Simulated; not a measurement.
Total energies of VCl2(IH)2 (C6H8Cl2N4V) from the program at r2SCAN-D4/def2-TZVP, gas phase (1 Eh = 27.2114 eV = 2625.5 kJ/mol). The reference geometry is relaxed at r2SCAN-D4/def2-SVP.

```csv
state,geometry,energy (Eh)
charge 0 quartet,reference,-2316.88303
charge 1 triplet,reference,-2316.66576
charge -1 quintet,reference,-2316.86468
```

Other spin states of the ions weren't run at this level and may lie lower.

(1) Work out the vertical ionisation energy to the triplet.

(2) Work out the vertical electron affinity, to the quintet.

(3) Give the fundamental gap IE − EA, the Mulliken electronegativity (IE + EA)/2 and the hardness (IE − EA)/2.

(1) E(charge 1 triplet) − E(charge 0 quartet) = -2316.66576 − (-2316.88303) = 0.21727 Eh = 5.91 eV. For comparison, −ε of the highest occupied level of the spin that leaves is 3.31 eV at this level, 2.60 eV less.

(2) E(charge 0 quartet) − E(charge -1 quintet) = -2316.88303 − (-2316.86468) = -0.01835 Eh = -0.50 eV; negative, so the extra electron isn't bound. The basis lacks diffuse functions, which makes affinities too small.

(3) From the values in Eh: IE − EA = 0.21727 − (-0.01835) = 0.23562 Eh = 6.41 eV; (IE + EA)/2 = 2.71 eV; (IE − EA)/2 = 3.21 eV.

At r2SCAN-D4/def2-TZVP the highest occupied level of the charge -1 quintet lies above zero (up to 2.43 eV). By energy differences it is unbound by 0.50 eV (vertical, to the charge 0 quartet, at r2SCAN-D4/def2-TZVP) and held by the finite basis.  At r2SCAN-D4/def2-TZVP the lowest empty level of the quartet has β spin (-1.73 eV), and filling it gives a triplet, which wasn't run; the affinity to the quintet shown is then probably not the largest one. The doublet lies 0.63 eV above the quartet at this level but is left out (at the level of its geometry, ⟨S²⟩ 1.47, where a pure state has 0.75).

Timing: 3 timed runs behind this (r2SCAN-D4/def2-TZVP single point; inputs of 21 atoms) took 14 to 42 s of wall time each, on 8 threads of Intel Xeon 6975P-C. Launch command: `dft run in.yaml --threads 8 --pin off --events-out ev --progress --plain --max-ram 19148MiB`. The hosts were shared with other jobs. The program was a development build.
